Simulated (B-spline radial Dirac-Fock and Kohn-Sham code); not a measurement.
**Pu⁴³⁺: scattering cross sections and density moments**

System: Pu⁴³⁺, [Kr] 4d10 4f5.

Level of theory: configuration-average Dirac-Fock orbitals; an atomic code on a B-spline grid.

| Property | Result |
| --- | --- |
| Sum of ⟨r⟩ | 10.08 bohr |
| Sum of ⟨r²⟩ | 2.965 bohr² |
| Sum of ⟨1/r⟩ | 751.01 per bohr |
| Langevin diamagnetic susceptibility | -2.35 × 10⁻⁶ cm³/mol |
| Lamb shielding (α²/3)Σ⟨1/r⟩ | 13330 ppm |

Coherent scattering is the Thomson cross section weighted by f₀², without anomalous dispersion; incoherent scattering is Klein-Nishina weighted by S. The Lamb formula is the non-relativistic shielding expression. Electron correlation is left out. A dash stands where the photon energy is too low for the approximation behind that column; near and below the binding energies the other columns are rough too.

```csv
hν (keV),coherent (b),incoherent (b),incoherent per electron (b)
1,1725,–,–
10,1345,–,–
17.4793,918.8,6.137,0.120
50,264.5,14.75,0.289
100,91.06,18.00,0.353
200,28.08,17.75,0.348
500,5.329,13.99,0.274
1000,1.421,10.54,0.207
```

Incoherent scattering overtakes coherent scattering between 200 and 500 keV.

Values without a named source are computed, but for edge energies of neutral atoms, which are taken from tables.
